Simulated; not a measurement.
Values are calculated unless marked as measured or tabulated.
Species: U3+. Configuration: [Rn] 5f3 (the NIST ground configuration). Level of theory: Dirac Kohn-Sham, LDA (Slater exchange, Perdew-Wang correlation), spin-unpolarised, spherical densities, finite nucleus; open shells are shared between the two j in proportion to 2j + 1; Fermi nuclear charge, rms radius 5.8571 fm (a radial shooting solver on a logarithmic mesh with Libxc functionals).

Normalised radial functions P(r) = r R(r) (large component), r in bohr:

| r | 5d3/2 | 5d5/2 | 5f7/2 |
|---|---|---|---|
| 0.002063 | 0.0003 | 0.0001 | 0.0000 |
| 0.003204 | 0.0009 | 0.0004 | 0.0000 |
| 0.004974 | 0.0026 | 0.0014 | 0.0000 |
| 0.007723 | 0.0073 | 0.0046 | 0.0000 |
| 0.01209 | 0.0210 | 0.0150 | 0.0002 |
| 0.01877 | 0.0566 | 0.0446 | 0.0010 |
| 0.02914 | 0.1400 | 0.1187 | 0.0045 |
| 0.04525 | 0.2950 | 0.2655 | 0.0185 |
| 0.07083 | 0.4693 | 0.4476 | 0.0659 |
| 0.11 | 0.3957 | 0.4137 | 0.1818 |
| 0.1708 | -0.1800 | -0.1206 | 0.3586 |
| 0.2651 | -0.6973 | -0.6781 | 0.4167 |
| 0.415 | -0.0358 | -0.1148 | 0.0799 |
| 0.6444 | 1.0993 | 1.0327 | -0.5297 |
| 1 | 1.0574 | 1.0818 | -0.8774 |
| 1.553 | 0.3544 | 0.3914 | -0.7356 |
| 2.431 | 0.0379 | 0.0464 | -0.3783 |
| 3.775 | 0.0009 | 0.0013 | -0.1094 |
| 5.862 | 0.0000 | 0.0000 | -0.0123 |

5d3/2: eigenvalue -126.04 eV, 2 radial nodes at r = 0.153, 0.420 bohr, <r> = 0.868 bohr, 90 % of the charge inside 1.26 bohr. 5d5/2: eigenvalue -117.94 eV, 2 radial nodes at r = 0.159, 0.433 bohr, <r> = 0.897 bohr, 90 % of the charge inside 1.31 bohr. 5f7/2: eigenvalue -25.394 eV, 1 radial node at r = 0.442 bohr, <r> = 1.43 bohr, 90 % of the charge inside 2.30 bohr.

Run time: the run behind this took 0.22 s of wall time on one thread (processor not recorded).
